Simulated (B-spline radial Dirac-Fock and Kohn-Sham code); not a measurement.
# Cross section and asymmetry of the 5f7/2 subshell of Bh⁶⁺

System: bohrium as Bh⁶⁺, configuration [Rn] 5f14 6d1 (predicted ground configuration). The computed 5f7/2 threshold is 113.7 eV; without correlation, outer thresholds are uncertain by 1 to 2 eV. With an open shell the threshold is an average over the terms of the final ion.

Level of theory: independent-particle photoionisation in a Dirac-Hartree-Slater potential with a Latter tail, all multipoles, thresholds from Dirac-Fock ΔSCF; a radial finite-basis atomic code. Interchannel coupling and autoionising resonances are not included, so magnitudes near threshold are approximate.

```tsv
kinetic energy (eV)	σ (Mb)	β
1.5	16.5	0.59
1.9	16.6	0.57
2.3	16.6	0.55
2.9	16.7	0.53
3.7	16.7	0.51
4.6	16.8	0.48
5.7	16.8	0.45
7.2	16.8	0.43
9.0	16.7	0.40
11.2	16.5	0.37
14.0	16.1	0.35
17.5	15.4	0.34
21.9	14.3	0.33
27.4	12.8	0.34
34.2	10.9	0.36
42.8	8.66	0.42
53.5	6.32	0.50
66.9	4.10	0.63
83.7	2.28	0.84
104.7	1.02	1.15
130.9	0.342	1.60
163.6	0.0933	1.34
204.6	0.0907	-0.95
255.8	0.184	-0.66
319.9	0.278	-0.21
400.0	0.330	0.12
```

The cross section has a minimum of 0.091 Mb near 205 eV kinetic energy, a Cooper minimum, where a dipole matrix element changes sign; it needs a radial node in the bound orbital. Its largest value, 16.8 Mb, lies 6 eV above threshold. β ranges from -0.95 (at 204.6 eV) to 1.60.

Run: 5.2 s of CPU time on 1 thread of Intel(R) Xeon(R) 6975P-C (shared host), peak memory 0.47 GiB.
